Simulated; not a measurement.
The gradient vanishes at this geometry of Cl3HHfO (point group C3v).

```xyz
6

O      1.4430     0.0836     0.3678
Hf    -0.3901    -0.0225    -0.0995
Cl    -0.7431    -1.9395    -1.4227
Cl    -1.6838    -0.1626     1.8645
Cl    -0.9935     1.9041    -1.3136
H      2.3675     0.1370     0.6035
```
Charge 0, spin multiplicity 1.

Problem. A frequency calculation with B3LYP (VWN5)/def2-TZVP with def2 ECPs, restricted follows. What does it show?

Solution. Minimum. Harmonic wavenumbers (cm⁻¹): 98, 98, 105, 149, 149, 243, 243, 366, 374, 374, 724, 3944. Spin–orbit coupling is left out, which matters for heavy atoms.
